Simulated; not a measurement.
Species: W I. Configuration: [Xe] 4f14 5d4 6s2 (the NIST ground configuration).

Method: Dirac Kohn-Sham, LDA (Slater exchange, Perdew-Wang correlation), spin-unpolarised, spherical densities, point nucleus; open shells are shared between the two j in proportion to 2j + 1; computed with a radial shooting solver on a logarithmic mesh with Libxc functionals.

Energy parts (eV):
total: -439638.61
kinetic: 495315.11
electron-nucleus: -1098510.09
Hartree: 172142.61
exchange-correlation: -8586.22

Orbitals (lengths in bohr, moments of r in powers of bohr):
orbital  occ.  eigenvalue (eV)       <r^4>
1s1/2       2        -69341.50   5.828e-07
2s1/2       2        -11961.24  0.00008721
2p1/2       2        -11441.16  0.00005251
2p3/2       4        -10089.76  0.00007648
3s1/2       2        -2754.058    0.003228
3p1/2       2        -2522.088    0.002847
3p3/2       4        -2229.945    0.003762
3d3/2       4        -1838.279    0.002552
3d5/2       6        -1774.699    0.002779
4s1/2       2        -567.4486     0.07598
4p1/2       2        -471.2989     0.08299
4p3/2       4        -403.3562      0.1100
4d3/2       4        -245.2089      0.1415
4d5/2       6        -232.6907      0.1547
5s1/2       2         -79.1129       2.424
5p1/2       2         -50.5377       3.805
5p3/2       4         -40.6142       5.439
4f5/2       6         -34.6146      0.4975
4f7/2       8         -32.3732      0.5371
6s1/2       2          -5.9060       210.2
5d3/2     1.6          -5.1336       52.23
5d5/2     2.4          -4.3979       65.20
6p1/2       0          -1.8440       873.8
6p3/2       0          -1.3334        1399
7s1/2       0          -0.0431      340900

The highest occupied level is 5d5/2 at -4.398 eV. The density falls to 0.001 e/bohr^3 at r = 4.79 bohr.

Time and hardware: the calculation behind this took 0.16 s on one thread (processor not recorded).
